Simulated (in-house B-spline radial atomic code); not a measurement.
## The lawrencium ion Lr⁵⁺: [Rn] (5f5/2)6 (5f7/2)6

All numbers are computed (Dirac-Hartree-Fock, average of the jj configuration; Fermi nucleus of rms radius 5.94651 fm) with a radial B-spline atomic code at the basis-set limit, not measured.

Z_r = [3n² - l(l+1)]/(2<r>); Z_e = n√(-2ε); the last column is Slater's effective charge. Values are occupation-weighted means over j. An effective charge above Z reflects the relativistic contraction of the inner shells.

| shell | electrons | ε (eV) | <r> (bohr) | Z_r | Z_e | Slater |
| --- | --- | --- | --- | --- | --- | --- |
| 1s | 2 | -154250 | 0.01143 | 131.22 | 106.48 | 102.70 |
| 2s | 2 | -30400 | 0.04703 | 127.58 | 94.54 | 98.85 |
| 2p | 6 | -24864 | 0.04527 | 110.46 | 85.50 | 98.85 |
| 3s | 2 | -8085.4 | 0.1233 | 109.52 | 73.13 | 91.75 |
| 3p | 6 | -6544.7 | 0.129 | 96.89 | 65.80 | 91.75 |
| 3d | 10 | -5124.8 | 0.1203 | 87.32 | 58.22 | 81.85 |
| 4s | 2 | -2288.7 | 0.2655 | 90.40 | 51.88 | 75.25 |
| 4p | 6 | -1773.3 | 0.2879 | 79.90 | 45.67 | 75.25 |
| 4d | 10 | -1241.9 | 0.3005 | 69.88 | 38.22 | 63.85 |
| 4f | 14 | -760.31 | 0.2896 | 62.15 | 29.90 | 52.45 |
| 5s | 2 | -604.1 | 0.5393 | 69.53 | 33.32 | 45.35 |
| 5p | 6 | -432.79 | 0.6066 | 60.17 | 28.20 | 45.35 |
| 5d | 10 | -246.25 | 0.7032 | 49.06 | 21.27 | 31.85 |
| 6s | 2 | -144 | 1.158 | 46.62 | 19.52 | 15.05 |
| 6p | 6 | -96.469 | 1.392 | 38.07 | 15.98 | 15.05 |
| 5f | 12 | -83.879 | 0.9195 | 34.26 | 12.41 | 21.15 |

The least bound orbital is 5f7/2 at -82.02 eV, while the most diffuse is 6p3/2 (<r> = 1.464 bohr against 0.9316 bohr): energy order and size order differ.

For the 1s electron the small component carries 16.7 % of the norm, the zero-frequency Breit interaction raises the level by 766.1 eV, self-energy by 565.1 eV, and vacuum polarisation lowers it by 169.1 eV.

The density falls to 0.001 bohr⁻³ at 2.962 bohr; Σ<r²> = 40.225 bohr² gives, by the non-relativistic formula and without the paramagnetism of open shells, a Langevin diamagnetic susceptibility of -31.86×10⁻⁶ cm³/mol.

Cost: the run behind this took 1.3 s of wall time on one thread (processor not recorded).
